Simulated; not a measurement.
The numbers below are computed, except where a source is named.
The tennessine ion Ts33+, 84 electrons, occupied as [Xe] 4f14 5d(3/2: 4, 5/2: 5) 5f(5/2: 6, 7/2: 0) 6s1 (not the ground configuration). Level of theory: Dirac Kohn-Sham, PBE, spin-unpolarised, spherical densities, finite nucleus; Fermi nuclear charge, rms radius 6.13 fm (estimated from 0.836 A^(1/3) + 0.57 fm) (a radial shooting solver on a logarithmic mesh with Libxc functionals).

Spin-orbit splittings of the eigenvalues, e(l+1/2) - e(l-1/2), with zeta = 2 splitting/(2l+1) and mean radii in bohr:

shell  occ.  splitting (eV)  zeta (eV)  <r> j=l-1/2  <r> j=l+1/2
2p        6           14030       9352      0.02800      0.04237
3p        6            3423       2282      0.09024       0.1158
3d       10           548.8      219.5      0.09842       0.1052
4p        6           997.7      665.1       0.2054       0.2509
4d       10           153.3      61.34       0.2415       0.2530
4f       14           46.18      13.20       0.2313       0.2366
5p        6           314.6      209.7       0.4098       0.4864
5d        9           46.55      18.62       0.4994       0.5183
5f        6           12.58      3.595       0.5395       0.5478

The calculation behind this took 0.21 s on one thread (processor not recorded).
